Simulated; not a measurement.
Am28+, 67 electrons, occupied as [Kr] 4d10 4f14 5s2 5p5.

Calculated with a radial shooting solver on a logarithmic mesh with Libxc functionals: Dirac Kohn-Sham, BLYP, spin-unpolarised, spherical densities, finite nucleus; open shells fill j = l - 1/2 first; Fermi nuclear charge, rms radius 5.9048 fm.

Energy parts (eV):
| part | energy |
|---|---|
| total | -821124.13 |
| kinetic | 1024211.33 |
| electron-nucleus | -2083736.76 |
| Hartree | 251444.31 |
| exchange-correlation | -13043.01 |

Orbitals (lengths in bohr, moments of r in powers of bohr; r(max) is where P^2 peaks; r(90%) holds 90 % of the orbital's charge):
orbital  occ.  eigenvalue (eV)  r(90%)    r(max)  small-component weight
1s1/2       2        -125862.2  0.0242  0.007664                1.37e-01
2s1/2       2        -24422.58  0.0853   0.04622                3.26e-02
2p1/2       2        -23634.44  0.0736   0.03265                3.28e-02
2p3/2       4        -19137.83  0.0878   0.04198                2.73e-02
3s1/2       2        -6786.882   0.207    0.1306                1.13e-02
3p1/2       2        -6421.754   0.199    0.1205                1.12e-02
3p3/2       4        -5374.448   0.225    0.1390                9.63e-03
3d3/2       4        -4792.745   0.201    0.1065                9.53e-03
3d5/2       6        -4583.715   0.208    0.1114                9.13e-03
4s1/2       2        -2297.696   0.433    0.2893                4.18e-03
4p1/2       2        -2129.902   0.434    0.2847                4.09e-03
4p3/2       4        -1848.207   0.484    0.3196                3.48e-03
4d3/2       4        -1580.145   0.487    0.3063                3.28e-03
4d5/2       6        -1528.263   0.501    0.3161                3.14e-03
4f5/2       6        -1176.013   0.495    0.2652                2.81e-03
4f7/2       8        -1161.792   0.502    0.2694                2.75e-03
5s1/2       2        -1030.371   0.825    0.5796                1.60e-03
5p1/2       2        -959.0001   0.847    0.5898                1.53e-03
5p3/2       3        -874.1585   0.922    0.6492                1.35e-03

The highest occupied level is 5p3/2 at -874.16 eV. For comparison, the ionisation energy in NIST's Atomic Spectra Database is 900 eV (theoretical). In exact Kohn-Sham theory the highest level is minus the ionisation energy; the functional's error, spin-orbit coupling or QED terms that a run lacks, the filling of open shells and the uncertainty of a tabulated value can all part the two. The electron density at the nucleus is 7.887e+06 e/bohr^3. Summed over all electrons, <r^2> = 7.409 bohr^2, which gives a Langevin (diamagnetic) susceptibility term of -5.87 x 10^-6 cm^3/mol. The density falls to 0.001 e/bohr^3 at r = 1.46 bohr.

Beside tabulated values, note that spin-unpolarised runs miss the spin-polarisation part of the exchange energy of open shells.

The calculation behind this needed 0.14 s (wall time) on one thread (processor not recorded).
